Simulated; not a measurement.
All-electron atom: Fr+ in [Rn] (the NIST ground configuration). Calculated with a radial shooting solver on a logarithmic mesh with Libxc functionals: Dirac Kohn-Sham, BLYP, spin-unpolarised, spherical densities, point nucleus.

Normalised radial functions P(r) = r R(r) (large component), r in bohr:

r           6s1/2    6p1/2    6p3/2
0.002224   0.0803   0.0146   0.0035
0.003508   0.0983   0.0238   0.0078
0.005491   0.1081   0.0390   0.0167
0.008664   0.0960   0.0640   0.0342
0.01356    0.0441   0.0983   0.0637
0.0214    -0.0556   0.1327   0.1032
0.03349   -0.1526   0.1294   0.1258
0.05284   -0.1208   0.0302   0.0723
0.0827     0.1056  -0.1434  -0.0824
0.1305     0.2175  -0.1582  -0.1696
0.2042    -0.1458   0.1495   0.0595
0.3222    -0.2583   0.2164   0.2390
0.5043     0.3688  -0.2909  -0.1606
0.7957     0.2143  -0.2627  -0.3342
1.245     -0.7248   0.5236   0.3123
1.965     -0.7808   0.7940   0.7586
3.075     -0.2594   0.3949   0.4956
4.852     -0.0255   0.0730   0.1280
7.595     -0.0005   0.0037   0.0103

6s1/2: eigenvalue -33.367 eV, 5 radial nodes at r = 0.0170, 0.0690, 0.178, 0.395, 0.882 bohr, <r> = 1.76 bohr, 90 % of the charge inside 2.53 bohr. 6p1/2: eigenvalue -20.607 eV, 4 radial nodes at r = 0.0574, 0.169, 0.399, 0.937 bohr, <r> = 2.05 bohr, 90 % of the charge inside 2.99 bohr. 6p3/2: eigenvalue -15.985 eV, 4 radial nodes at r = 0.0667, 0.188, 0.440, 1.04 bohr, <r> = 2.33 bohr, 90 % of the charge inside 3.43 bohr.

Time and hardware: the run behind this took 0.18 s (wall time) on one thread (processor not recorded).
